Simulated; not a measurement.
Start from `OCN[AsH2]` and change one atom or group to get `OCN[SiH2]Br`.

PBE0-D4/def2-TZVP geometries, multiplicity 1. Each molecule was computed in one conformer, which needn't be the lowest.

Scalar relativity is left out up to krypton.

```tsv
property	`OCN[AsH2]`
HOMO energy (B3LYP/def2-TZVPP) / eV	-7.04
size of the dipole moment (ωB97M-V/def2-TZVPP) / D	0.91
HOMO–LUMO gap (PBE0/def2-TZVPP) / eV	7.26
HOMO–LUMO gap (PBE/def2-TZVPP) / eV	5.01
size of the dipole moment (PBE/def2-TZVPP) / D	0.67
size of the dipole moment (B3LYP/def2-TZVPP) / D	0.86
```

(1) What does the change do to each property? (Best estimate.)

Results:

(1) The calculation gave: 
| property | `OCN[SiH2]Br` | shift |
| --- | --- | --- |
| HOMO energy (B3LYP/def2-TZVPP) / eV | -7.48 | -0.44 |
| size of the dipole moment (ωB97M-V/def2-TZVPP) / D | 2.93 | 2.02 |
| HOMO–LUMO gap (PBE0/def2-TZVPP) / eV | 7.92 | 0.66 |
| HOMO–LUMO gap (PBE/def2-TZVPP) / eV | 5.65 | 0.64 |
| size of the dipole moment (PBE/def2-TZVPP) / D | 2.86 | 2.19 |
| size of the dipole moment (B3LYP/def2-TZVPP) / D | 2.90 | 2.04 |

With PBE0 the HOMO falls by 0.45 eV and the LUMO rises by 0.21 eV, so the gap widens by about 0.66 eV. PBE moves the HOMO by -0.44 eV and ωB97M-V by -0.43 eV. Dipoles are sizes alone; their direction can turn.

B3LYP here is the variant with VWN-RPA as its local correlation; programs differ in this.

Spin–orbit coupling is left out; it splits and shifts lone-pair levels of the heavy atoms by tenths of an eV.

Positive LUMOs are unbound, so they and the gaps depend on the basis.

Wall times of runs on species here (10 to 11 atoms): PBE0-D4/def2-TZVPP single point (2 runs), 1.9 to 7 s each on 2 to 4 threads; wB97M-V/def2-TZVPP single point (2 runs), 7 to 21 s each on 2 to 4 threads; PBE0-D4/def2-TZVP relaxation (2 runs), 26 to 27 s each on 2 to 4 threads, plus one NVIDIA H100 GPU for one of the runs. They ran on AMD EPYC 7R13 or AMD EPYC 7R43. The hosts and some GPUs were shared, so the times are rough. The program was a development build.
